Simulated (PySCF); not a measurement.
Calculation: PySCF with CAM-B3LYP-D3(BJ)/def2-TZVP.

```python
import json, numpy as np
from pyscf import gto, dft
from fastk import lowrank_exchange
atoms = """
Si     2.064220    -0.279719     0.368998
Si     0.254576     0.825454     0.311561
Si    -1.698003    -0.166109    -0.425022
H      3.356959     0.262845     0.817509
H      2.110615    -1.692859    -0.039030
H      0.258832     2.239966     0.728790
H     -2.739855    -0.142068     0.625066
H     -2.230795     0.520708    -1.622274
H     -1.376550    -1.568218    -0.765599
"""
def scf(charge, spin, dm0=None):
    mol = gto.M(atom=atoms, basis='def2-tzvp', ecp={}, charge=charge, spin=spin, verbose=4, max_memory=5040)
    mf = dft.KS(mol, xc='cam-b3lyp').density_fit(auxbasis="def2-universal-jkfit")
    mf.disp = 'd3bj'
    mf.grids.level = 3
    mf.conv_tol = 1e-8
    mf.max_cycle = 60
    mf.kernel(dm0)
    if not mf.converged:
        mf = mf.newton().run(mf.mo_coeff, mf.mo_occ).undo_soscf()
    return mf
mf = scf(0, 0)
lowrank_exchange(mf)  # same exchange matrices as the stock routine, built faster for response steps
e, occ = np.ravel(mf.mo_energy), np.ravel(mf.mo_occ)
ev = 27.211386245988
occupied, empty = np.sort(e[occ > 0]) * ev, np.sort(e[occ == 0]) * ev
print("highest occupied levels (eV):", np.round(occupied[-6:], 3))
print("lowest empty levels (eV):", np.round(empty[:6], 3))
res = dict(converged=bool(mf.converged), energy=mf.e_tot, dispersion=float(mf.get_dispersion()) if mf.do_disp() else 0.0, nlc=bool(mf.do_nlc()), nao=mf.mol.nao, cycles=mf.cycles,
           occupied=occupied[-8:].tolist(), empty=empty[:8].tolist(), dipole=mf.dip_moment().tolist(), s2=float(mf.spin_square()[0]),
           mulliken=mf.mulliken_pop(verbose=3)[1].tolist(), meta_lowdin=mf.mulliken_meta(verbose=3)[1].tolist())
mf.grids = dft.gen_grid.Grids(mf.mol).set(level=1).build()  # coarser grid for the response steps
for singlet, n in ((True, 6), (False, 3)):
    td = mf.TDA(); td.singlet = singlet; td.nstates = n; td.conv_tol = 1e-4; td.kernel(); td.analyze(verbose=3)
    res["singlets" if singlet else "triplets"] = dict(e=(td.e * ev).tolist(), converged=np.ravel(td.converged).tolist(), f=td.oscillator_strength().tolist() if singlet else None)
dm = mf.make_rdm1()
res["vertical"] = []
for charge, spin in [(1, 1)]:
    ion = scf(charge, spin, np.array([dm / 2, dm / 2]) if dm.ndim == 2 else dm.sum(0))
    res["vertical"].append(dict(charge=charge, spin=spin, energy=ion.e_tot, converged=bool(ion.converged), s2=float(ion.spin_square()[0]), homo=float(np.ravel(ion.mo_energy)[np.ravel(ion.mo_occ) > 0].max() * ev)))
json.dump(res, open("result.json", "w"))
```

Output (fastk is a local helper that only speeds up exchange builds; the second block of atomic charges is the meta-Löwdin one):

```
nuclear repulsion = 177.620442159856
number of shells = 63
number of NR pGTOs = 237
number of NR cGTOs = 147
basis = def2-tzvp
ecp = {}

******** <class 'pyscf.df.df_jk.DFRKS'> ********
method = DFRKS
initial guess = minao
damping factor = 0
level_shift factor = 0
DIIS = <class 'pyscf.scf.diis.CDIIS'>
diis_start_cycle = 1
diis_space = 8
diis_damp = 0
SCF conv_tol = 1e-08
SCF conv_tol_grad = None
SCF max_cycles = 60
direct_scf = False
XC library pyscf.dft.libxc version 7.1.2
    S. Lehtola, C. Steigemann, M. J. T. Oliveira, and M. A. L. Marques,  SoftwareX 7, 1–5 (2018)
XC functionals = cam-b3lyp
    T. Yanai, D. P. Tew, and N. C. Handy,  Chem. Phys. Lett. 393, 51 (2004)
radial grids:
    Treutler-Ahlrichs [JCP 102, 346 (1995); DOI:10.1063/1.469408] (M4) radial grids

becke partition: Becke, JCP 88, 2547 (1988); DOI:10.1063/1.454033
grids dens level: 3
symmetrized grids: False
small_rho_cutoff = 0
Initial guess from minao.
tot grids = 116392
******** <class 'pyscf.df.df.DF'> ********
auxbasis = def2-universal-jkfit
Create RSH-DF object <pyscf.df.df.DF object at 0x749fa002410> for omega=0.33
******** <class 'pyscf.df.df.DF'> ********
auxbasis = auxmol.basis = def2-universal-jkfit
Calc dispersion correction with DFTD3.
Parameters: xc=cam-b3lyp, version=d3bj, atm=False
init E= -871.900894834434
  HOMO = -0.208315255694149  LUMO = -0.0722711500231661  gap/eV = 3.70195
cycle= 1 E= -872.04804657909  delta_E= -0.147  |g|= 0.181  |ddm|= 2.18
  HOMO = -0.262411604672652  LUMO = -0.0385229929135491  gap/eV = 6.09232
cycle= 2 E= -872.05767675768  delta_E= -0.00963  |g|= 0.0736  |ddm|= 0.199
  HOMO = -0.258842407394241  LUMO = -0.0318175215596881  gap/eV = 6.17766
cycle= 3 E= -872.058608863691  delta_E= -0.000932  |g|= 0.0171  |ddm|= 0.0656
  HOMO = -0.258905312484723  LUMO = -0.0313323575449953  gap/eV = 6.19258
cycle= 4 E= -872.058708229544  delta_E= -9.94e-05  |g|= 0.00581  |ddm|= 0.0245
  HOMO = -0.259075330408443  LUMO = -0.0314582436333257  gap/eV = 6.19378
cycle= 5 E= -872.058719135489  delta_E= -1.09e-05  |g|= 0.00159  |ddm|= 0.00665
  HOMO = -0.259144793398457  LUMO = -0.0315038573642212  gap/eV = 6.19443
cycle= 6 E= -872.058719983269  delta_E= -8.48e-07  |g|= 0.0004  |ddm|= 0.00186
  HOMO = -0.259148011796688  LUMO = -0.0314906488757511  gap/eV = 6.19487
cycle= 7 E= -872.058720059949  delta_E= -7.67e-08  |g|= 0.000101  |ddm|= 0.000555
  HOMO = -0.259149412220268  LUMO = -0.0314819784114793  gap/eV = 6.19515
cycle= 8 E= -872.058720065779  delta_E= -5.83e-09  |g|= 1.95e-05  |ddm|= 0.00016
  HOMO = -0.259147641060563  LUMO = -0.031480492044258  gap/eV = 6.19514
Extra cycle  E= -872.058720066217  delta_E= -4.38e-10  |g|= 1.06e-05  |ddm|= 4.46e-05
converged SCF energy = -872.058720066217
highest occupied levels (eV): [-11.967 -11.502 -11.474 -10.772  -9.788  -7.052]
lowest empty levels (eV): [-0.857  0.766  1.245  1.278  2.099  2.152]
Calc dispersion correction with DFTD3.
Parameters: xc=cam-b3lyp, version=d3bj, atm=False
Dipole moment(X, Y, Z, Debye): -0.01542, -0.04253, -0.01842
 ** Mulliken atomic charges  **
charge of    0Si =      0.01495
charge of    1Si =     -0.03219
charge of    2Si =      0.12470
charge of    3H =     -0.00621
charge of    4H =     -0.00279
charge of    5H =     -0.00407
charge of    6H =     -0.03235
charge of    7H =     -0.03227
charge of    8H =     -0.02978
 ** Mulliken atomic charges  **
charge of    0Si =      0.13283
charge of    1Si =     -0.02021
charge of    2Si =      0.28857
charge of    3H =     -0.05359
charge of    4H =     -0.05520
charge of    5H =     -0.04647
charge of    6H =     -0.08391
charge of    7H =     -0.08383
charge of    8H =     -0.07818
tot grids = 34072

******** <class 'pyscf.tdscf.rks.TDA'> for <class 'pyscf.df.df_jk.DFRKS'> ********
nstates = 6 singlet
deg_eia_thresh = 1.000e-03
wfnsym = None
conv_tol = 0.0001
eigh lindep = 1e-12
eigh level_shift = 0
eigh max_cycle = 100

Excitation energies (eV)
[4.25509222 4.26065322 5.10428334 5.22109201 5.50242083 6.192363  ]

** Singlet excitation energies and oscillator strengths **
Excited State   1:      4.25509 eV    291.38 nm  f=0.4320
Excited State   2:      4.26065 eV    291.00 nm  f=0.0172
Excited State   3:      5.10428 eV    242.90 nm  f=0.0000
Excited State   4:      5.22109 eV    237.47 nm  f=0.0014
Excited State   5:      5.50242 eV    225.33 nm  f=0.0008
Excited State   6:      6.19236 eV    200.22 nm  f=0.0008

******** <class 'pyscf.tdscf.rks.TDA'> for <class 'pyscf.df.df_jk.DFRKS'> ********
nstates = 3 triplet
deg_eia_thresh = 1.000e-03
wfnsym = None
conv_tol = 0.0001
eigh lindep = 1e-12
eigh level_shift = 0
eigh max_cycle = 100

Excitation energies (eV)
[1.87990816 3.81653668 4.34435174]

** Triplet excitation energies and oscillator strengths **
Excited State   1:      1.87991 eV    659.52 nm  f=0.0000
Excited State   2:      3.81654 eV    324.86 nm  f=0.0000
Excited State   3:      4.34435 eV    285.39 nm  f=0.0000

nuclear repulsion = 177.620442159856
number of shells = 63
number of NR pGTOs = 237
number of NR cGTOs = 147
basis = def2-tzvp
ecp = {}

******** <class 'pyscf.df.df_jk.DFUKS'> ********
method = DFUKS
initial guess = minao
damping factor = 0
level_shift factor = 0
DIIS = <class 'pyscf.scf.diis.CDIIS'>
diis_start_cycle = 1
diis_space = 8
diis_damp = 0
SCF conv_tol = 1e-08
SCF conv_tol_grad = None
SCF max_cycles = 60
direct_scf = False
number electrons alpha = 24  beta = 23
XC library pyscf.dft.libxc version 7.1.2
    S. Lehtola, C. Steigemann, M. J. T. Oliveira, and M. A. L. Marques,  SoftwareX 7, 1–5 (2018)
XC functionals = cam-b3lyp
    T. Yanai, D. P. Tew, and N. C. Handy,  Chem. Phys. Lett. 393, 51 (2004)
radial grids:
    Treutler-Ahlrichs [JCP 102, 346 (1995); DOI:10.1063/1.469408] (M4) radial grids

becke partition: Becke, JCP 88, 2547 (1988); DOI:10.1063/1.454033
grids dens level: 3
symmetrized grids: False
small_rho_cutoff = 0
tot grids = 116392
******** <class 'pyscf.df.df.DF'> ********
auxbasis = def2-universal-jkfit
Create RSH-DF object <pyscf.df.df.DF object at 0x749d04ae990> for omega=0.33
******** <class 'pyscf.df.df.DF'> ********
auxbasis = auxmol.basis = def2-universal-jkfit
Calc dispersion correction with DFTD3.
Parameters: xc=cam-b3lyp, version=d3bj, atm=False
init E= -872.058720066217
  alpha nocc = 24  HOMO = -0.259149340487607  LUMO = -0.0314809885242973
  beta  nocc = 23  HOMO = -0.359691978444166  LUMO = -0.259149340487607

WARN: HOMO -0.259149340487607 >= LUMO -0.259149340487607

cycle= 1 E= -871.74281575334  delta_E= 0.316  |g|= 0.166  |ddm|=  0.4
  alpha nocc = 24  HOMO = -0.545166800478755  LUMO = -0.251859430291979
  beta  nocc = 23  HOMO = -0.572859383383901  LUMO = -0.374337165020235
  HOMO = -0.545166800479  LUMO = -0.37433716502  gap/eV = 4.64851
cycle= 2 E= -871.764896348508  delta_E= -0.0221  |g|= 0.114  |ddm|= 0.381
  alpha nocc = 24  HOMO = -0.50301286060744  LUMO = -0.214149727643912
  beta  nocc = 23  HOMO = -0.558001754011567  LUMO = -0.321589966703986
  HOMO = -0.503012860607  LUMO = -0.321589966704  gap/eV = 4.93677
cycle= 3 E= -871.773186164281  delta_E= -0.00829  |g|= 0.0123  |ddm|= 0.118
  alpha nocc = 24  HOMO = -0.498405668377101  LUMO = -0.207611993963265
  beta  nocc = 23  HOMO = -0.554074999795869  LUMO = -0.313566447354146
  HOMO = -0.498405668377  LUMO = -0.313566447354  gap/eV = 5.02973
cycle= 4 E= -871.773302510524  delta_E= -0.000116  |g|= 0.00376  |ddm|= 0.0205
  alpha nocc = 24  HOMO = -0.498892017361122  LUMO = -0.207057807521227
  beta  nocc = 23  HOMO = -0.553959828485153  LUMO = -0.312694438436042
  HOMO = -0.498892017361  LUMO = -0.312694438436  gap/eV = 5.06669
cycle= 5 E= -871.773321049337  delta_E= -1.85e-05  |g|= 0.00148  |ddm|= 0.00668
  alpha nocc = 24  HOMO = -0.49914515190367  LUMO = -0.207070861938048
  beta  nocc = 23  HOMO = -0.554256242566296  LUMO = -0.312610672709569
  HOMO = -0.499145151904  LUMO = -0.31261067271  gap/eV = 5.07586
cycle= 6 E= -871.773323425154  delta_E= -2.38e-06  |g|= 0.00044  |ddm|= 0.00219
  alpha nocc = 24  HOMO = -0.499239887952388  LUMO = -0.207076474000779
  beta  nocc = 23  HOMO = -0.554275903343983  LUMO = -0.312592419701591
  HOMO = -0.499239887952  LUMO = -0.312592419702  gap/eV = 5.07894
cycle= 7 E= -871.773323834412  delta_E= -4.09e-07  |g|= 0.000169  |ddm|= 0.000958
  alpha nocc = 24  HOMO = -0.499254445607646  LUMO = -0.207073670548533
  beta  nocc = 23  HOMO = -0.554317235568313  LUMO = -0.312592018276359
  HOMO = -0.499254445608  LUMO = -0.312592018276  gap/eV = 5.07934
cycle= 8 E= -871.773323890748  delta_E= -5.63e-08  |g|= 6.53e-05  |ddm|= 0.000368
  alpha nocc = 24  HOMO = -0.499253721238578  LUMO = -0.207069818624387
  beta  nocc = 23  HOMO = -0.554317225578034  LUMO = -0.312591660107739
  HOMO = -0.499253721239  LUMO = -0.312591660108  gap/eV = 5.07933
cycle= 9 E= -871.773323904293  delta_E= -1.35e-08  |g|= 2.32e-05  |ddm|= 0.000197
  alpha nocc = 24  HOMO = -0.499251618038679  LUMO = -0.20706914446013
  beta  nocc = 23  HOMO = -0.554322856477523  LUMO = -0.312591466349327
  HOMO = -0.499251618039  LUMO = -0.312591466349  gap/eV = 5.07928
cycle= 10 E= -871.773323905781  delta_E= -1.49e-09  |g|= 6.23e-06  |ddm|= 7.54e-05
  alpha nocc = 24  HOMO = -0.499250723165993  LUMO = -0.207067918214991
  beta  nocc = 23  HOMO = -0.554322016278629  LUMO = -0.312590629480896
  HOMO = -0.499250723166  LUMO = -0.312590629481  gap/eV = 5.07928
Extra cycle  E= -871.773323905852  delta_E= -7.16e-11  |g|= 3.22e-06  |ddm|= 1.28e-05
converged SCF energy = -871.773323905852  <S^2> = 0.75335083  2S+1 = 2.003348
```

Cost: around 90 core-seconds (rough).
